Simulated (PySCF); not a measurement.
Values are calculated unless marked as measured or tabulated.
**SiGe2H7NOF**

SiGe2H7NOF is a small molecule (built as: Ge site whose three back bonds go to NHSiH3, OGeH3, F), neutral, doublet. The structure, one conformer, was relaxed in the gas phase by PBE0-D3(BJ)/def2-SVP. No frequency run checks that it is a minimum.

SMILES: [F][Ge]([NH][SiH3])[O][GeH3]

Coordinates in Å:
```
Ge1    -1.160    0.862   -1.142
N2     -0.284   -0.755   -1.073
Si3     1.443   -1.020   -1.147
O4     -0.917    1.724    0.376
Ge5    -0.400    1.019    1.942
F6     -2.835    0.360   -1.214
H7     -0.897   -1.526   -1.336
H8      2.085    0.311   -0.943
H9      1.883   -1.585   -2.460
H10     1.880   -1.961   -0.070
H11    -1.386   -0.090    2.349
H12    -0.426    2.194    2.929
H13     1.024    0.451    1.795
```

EPR values by unrestricted B3LYP, IGLO-III on F N O Si, def2-TZVP-core on Ge, pcH-1 on H (-core: s and p functions uncontracted, three tight s functions added).

(1) Predict g and the largest hyperfine couplings. Where does the spin sit?

(2) How do the isotropic couplings move with BHandHLYP?

Results:

(1) g = 1.9948, 2.0013, 2.0029. The spin sits on Ge1 (69 %, bonded to 1 F + 1 N + 1 O) by Mulliken populations.
```csv
atom,isotope,isotropic (MHz),"dipolar, principal values (MHz)"
F6,19F,259.1,"-153.3, -150.1, 303.4"
Ge1,73Ge,-489.0,"-41.7, 20.5, 21.2"
O4,17O,-102.8,"-26.8, 13.1, 13.7"
N2,14N,32.9,"-9.2, -8.9, 18.1"
H7,1H,-5.5,"-11.7, -2.1, 13.8"
H10,1H,13.1,"-1.4, -0.7, 2.1"
```

(2) F6 259.1 to 288.7 MHz, Ge1 -489.0 to -515.8 MHz, O4 -102.8 to -102.0 MHz, N2 32.9 to 36.1 MHz.

Hyperfine couplings lack scalar relativity, which matters from Cu on.

The 2 runs behind this took 15 min in all, one thread each of Intel Xeon Platinum 8259CL on a shared host, launched as `OMP_NUM_THREADS=1 python cluster_run.py task.json out`.
